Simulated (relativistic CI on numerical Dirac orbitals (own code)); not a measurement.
**One change at a time: Db⁸⁶⁺**

Base calculation: Dirac-Coulomb-Breit CI, KLI orbitals optimised for each configuration, model QED, unscaled Slater integrals.

CI space (outside the closed core [Ne]): 3s²3p⁶3d, 3s²3p⁵3d², 3s3p⁶3d², 3s²3p⁶4s, 3s²3p⁶4p, 3s²3p⁶4d, 3s²3p⁵3d4s, 3s²3p⁶4f, 3s²3p⁵3d4p, 3s²3p⁵3d4d, 3s²3p⁵3d4f, 3s3p⁶3d4s, 3s²3p⁶5s, 3s²3p⁶5p, 3s3p⁶3d4p, 3s²3p⁶5d, 3s²3p⁶5f, 3s²3p⁶5g, 3p⁶3d²4p, 3s3p⁶3d4d, 3p⁶3d³, 3p⁵3d⁴, 3p⁵3d³4s, 3p⁶3d²4s, 3p⁵3d²4s², 3p⁶3d²4d, 3p⁵3d³4d, 3p⁵3d²4s4d. Double excitations out of closed p, d and f shells are left out; levels of such configurations are missing from the list, as are those of other unlisted configurations, and high levels can miss mixing partners. These lack a partner that the ground configuration has and come out too high: 3s²3p⁵3d4p, 3s²3p⁵3d4f.

The lowest level and the first level of each name with at least 55 % of one term (blank where a level has no safe partner in the second run):

```
            Level  Base (eV)  Shift (eV)
   3s²3p⁶3d ²D3/2       0.00        0.00
   3s²3p⁶3d ²D5/2     390.36       +0.01
 3s²3p⁵3d² ⁴D°1/2     414.01       +3.12
 3s²3p⁵3d² ⁴G°9/2     789.80       +3.01
3s²3p⁵3d² ²H°11/2     805.54       +1.12
 3s²3p⁵3d² ²G°9/2     834.29       -1.46
 3s²3p⁵3d² ²F°5/2     874.09       -5.28
 3s²3p⁵3d² ²P°1/2     882.91       -6.11
3s²3p⁵3d² ⁴G°11/2    1177.83       +2.29
   3s3p⁶3d² ⁴F3/2    2822.82       +2.02
 3s²3p⁵3d² ²H°9/2    2829.72       +0.19
   3s3p⁶3d² ⁴F7/2    3207.39       +2.34
   3s3p⁶3d² ⁴P3/2    3224.26       +0.91
   3s3p⁶3d² ²G9/2    3232.54       -0.46
```

At this charge energies of transitions that change n are usually good to better than 1 %, and those within a shell (Δn = 0) to a few per cent.

One thing was changed in a second run, which moved the levels as shown. Which?
A. configuration mixing switched off
B. Breit term removed
C. valence Slater integrals scaled by 0.9
D. QED terms removed

C. Valence Slater integrals scaled by 0.9. Scaling acts on the splittings between terms and on the mixing, and leaves the fine structure of pure LS terms nearly alone; in jj coupling it moves the levels of one term differently.

LS names give the leading component of a level, which can be under half, so a name can repeat, a term be missing and a line seem to break the LS rules.

Cost: two timed runs behind this took 1.9 s of wall time each, on one thread of AMD EPYC 9R45 (Zen 5). The hosts were shared, so the times are rough.
